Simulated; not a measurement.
Fractional charge and spin in the 6s shell of fermium: the spin-up occupation runs from 0 to 1 and the spin-down occupation from 0 to 1; the fullest corner is Fm3+, [Xe] 4f14 5d10 5f(up 5.5, down 5.5) 6p6 6s(up 1, down 1). Calculated with a radial shooting solver on a logarithmic mesh with Libxc functionals: scalar-relativistic Kohn-Sham, PBE, spin-polarised, spherical densities, point nucleus. Energy (eV) minus the two flat planes that join the four corners (they meet along the diagonal where the two added fractions sum to one electron); zero is where a piecewise linear energy would lie.

| down \ up | 0 | 0.25 | 0.5 | 0.75 | 1 |
|---|---|---|---|---|---|
| 0 | 0.000 | -1.474 | -1.960 | -1.466 | 0.000 |
| 0.25 | -1.474 | -1.906 | -1.360 | 0.157 | -1.412 |
| 0.5 | -1.960 | -1.360 | 0.209 | -1.308 | -1.876 |
| 0.75 | -1.466 | 0.157 | -1.308 | -1.824 | -1.401 |
| 1 | 0.000 | -1.412 | -1.876 | -1.401 | 0.000 |

Corners above the fullest one (they belong to Fm4+ and the next ion): (up 1, down 0) 96.898 eV, (up 0, down 1) 96.898 eV, (up 0, down 0) 209.98 eV. With half an added electron in each spin the energy lies 0.209 eV from the planes, and with half an added electron in spin up alone -1.960 eV. The planes are only a guide here: the flat-plane condition holds for ground states with one frontier orbital, while this shell lies below other occupied shells, so the corners above the fullest one are inner-hole states and not the ground states of those ions.

Timing: 15 timed runs behind this took 0.39 to 0.41 s of wall time each (median 0.4 s), on one thread (processor not recorded).
